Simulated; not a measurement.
Question: The mean radii <r> (bohr) of the occupied orbitals of an atom or ion are listed with their occupations. Method: Dirac Kohn-Sham, LDA (Slater exchange, Perdew-Zunger correlation), spin-unpolarised, spherical densities, point nucleus; computed with a radial shooting solver on a logarithmic mesh with Libxc functionals.

orbital  occ.      <r>
1s1/2       2  0.01101
2s1/2       2  0.04532
2p1/2       2  0.03590
2p3/2       4  0.04811
3s1/2       2   0.1192
3p1/2       2   0.1111
3p3/2       4   0.1329
3d3/2       4   0.1136
3d5/2       6   0.1198
4s1/2       2   0.2565
4p1/2       2   0.2531
4p3/2       4   0.2939
4d3/2       4   0.2863
4d5/2       6   0.2976
4f5/2       6   0.2782
4f7/2       8   0.2836
5s1/2       2   0.5147
5p1/2       2   0.5277
5p3/2       4   0.6120
5d3/2       4   0.6597
5d5/2       6   0.6873
6s1/2       2    1.106
6p1/2       2    1.209
6p3/2       4    1.451
5f5/2       6   0.8824
5f7/2       8   0.9072
6d3/2     0.4    1.902
6d5/2     0.6    1.990

Name the element and its charge. Open shells, if any, are shared by 2j + 1.

Answer: Z = 105, dubnium, charge +4: Db4+ in [Rn] 5f14 6d1. The 1s radius gives Z: for a bare nucleus <r> = (2 gamma + 1)/(2Z) with gamma = sqrt(1 - (Z/c)^2), 0.01088 bohr for Z = 105, and screening makes it slightly larger (0.01101 here). The occupations add up to 101, and the charge is Z minus that.

Run time: the calculation behind this took 0.22 s on one thread (processor not recorded).
